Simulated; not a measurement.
Reactions of GeH6NOSb (`[NH2][GeH]([OH])[SbH2]`).

Program: an electronic-structure code. Geometries: PBE0-D4/def2-TZVP. ΔE: electronic, gas phase. CBS: MP2 limit from def2 TZ/QZ plus the TZ coupled-cluster correction, frozen cores. This one scheme is used for every species. Functionals use def2-TZVPP. def2 core potentials past Kr. For Ge, Sb outer-core shells are correlated without core-valence functions, which leaves a few kJ/mol of doubt a bond. Scalar relativity is left out up to krypton. One conformer a species, not always the lowest.

| reaction | HF/CBS(def2) (kJ/mol) | ωB97M-V (kJ/mol) | MP2/CBS(def2) (kJ/mol) |
| --- | --- | --- | --- |
| `[NH2][GeH]([OH])[SbH2]` + H₂S → `[NH2][GeH]([OH])[SH]` + stibine | -25 | -17 | -7 |
| `[NH2][GeH]([OH])[SbH2]` + HCl → `[Cl][SbH2]` + `[NH2][GeH2][OH]` | -38 | -12 | -6 |
| `[NH2][GeH]([OH])[SbH2]` + `C=NCO` → `C=NC[O][SbH2]` + `[NH2][GeH2][OH]` | 42 | 49 | 50 |
| `[NH2][GeH]([OH])[SbH2]` + H₂ → stibine + `[NH2][GeH2][OH]` | -4 | 26 | 45 |
| `[NH2][GeH]([OH])[SbH2]` + `C#CO` → `C#C[O][SbH2]` + `[NH2][GeH2][OH]` | 13 | 31 | 35 |

(1) Give the CCSD(T)/CBS values in the same order. (Estimate.)

Largest T1 diagnostic: 0.015, for `C#C[O][SbH2]`.

Answers

(1) Computed: -11, -9, 47, 33, 33 kJ/mol.

Wall times of runs on species here (2 to 11 atoms): PBE0-D4/def2-TZVPP single point (12 runs), 0.05 to 2.9 s each; CCSD(T)/def2-TZVPP single point (12 runs), 0.1 s to 4.2 min each. They ran on 2 to 4 threads of various AMD EPYC, Arm Neoverse and Intel Xeon processors (where recorded). Some hosts were shared, and the program was a development build.
